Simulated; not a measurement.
Values are calculated unless marked as measured or tabulated.
The dubnium ion Db+, configuration [Rn] 5f14 6d2 7s2.

Code: a radial shooting solver on a logarithmic mesh with Libxc functionals. Model: scalar-relativistic Kohn-Sham, RPBE, spin-unpolarised, spherical densities, point nucleus.

Energy parts (Ry):
| part | energy |
|---|---|
| total | -79040.9686 |
| kinetic | 100466.0564 |
| electron-nucleus | -206940.1828 |
| Hartree | 28643.4004 |
| exchange-correlation | -1210.2426 |

Orbitals (lengths in bohr, moments of r in powers of bohr; r(90%) holds 90 % of the orbital's charge):
| orbital | occ. | eigenvalue (Ry) | <r^4> | <r^2> | <1/r> | r(90%) |
|---|---|---|---|---|---|---|
| 1s | 2 | -11935.50 | 9.178e-08 | 0.0001740 | 162.0 | 0.0207 |
| 2s | 2 | -2356.171 | 0.00001169 | 0.002556 | 38.15 | 0.0727 |
| 2p | 6 | -1837.974 | 0.00001276 | 0.002515 | 28.72 | 0.0743 |
| 3s | 2 | -619.5632 | 0.0004134 | 0.01651 | 13.77 | 0.177 |
| 3p | 6 | -480.0493 | 0.0005658 | 0.01901 | 11.20 | 0.192 |
| 3d | 10 | -385.2136 | 0.0004479 | 0.01607 | 10.19 | 0.181 |
| 4s | 2 | -170.3761 | 0.007865 | 0.07431 | 6.024 | 0.367 |
| 4p | 6 | -125.1886 | 0.01204 | 0.09124 | 5.039 | 0.408 |
| 4d | 10 | -89.03806 | 0.01469 | 0.09842 | 4.531 | 0.431 |
| 4f | 14 | -53.68878 | 0.01414 | 0.09105 | 4.186 | 0.428 |
| 5s | 2 | -41.33177 | 0.1217 | 0.2957 | 2.815 | 0.724 |
| 5p | 6 | -26.65511 | 0.2153 | 0.3901 | 2.344 | 0.836 |
| 5d | 10 | -13.96013 | 0.3973 | 0.5165 | 1.982 | 0.977 |
| 5f | 14 | -2.36759 | 1.777 | 0.9622 | 1.466 | 1.40 |
| 6s | 2 | -6.84642 | 2.667 | 1.366 | 1.213 | 1.57 |
| 6p | 6 | -3.34364 | 7.432 | 2.227 | 0.9221 | 2.03 |
| 6d | 2 | -0.77373 | 68.90 | 6.164 | 0.5592 | 3.54 |
| 7s | 2 | -0.97905 | 134.2 | 9.444 | 0.4332 | 4.20 |
| 7p | 0 | -0.48437 | 590.4 | 19.69 | 0.2959 | 6.11 |

The highest occupied level is 6d at -10.527 eV. The density falls to 0.001 e/bohr^3 at r = 4.51 bohr.

Run time: the calculation behind this needed 0.31 s of wall time on one thread (processor not recorded).
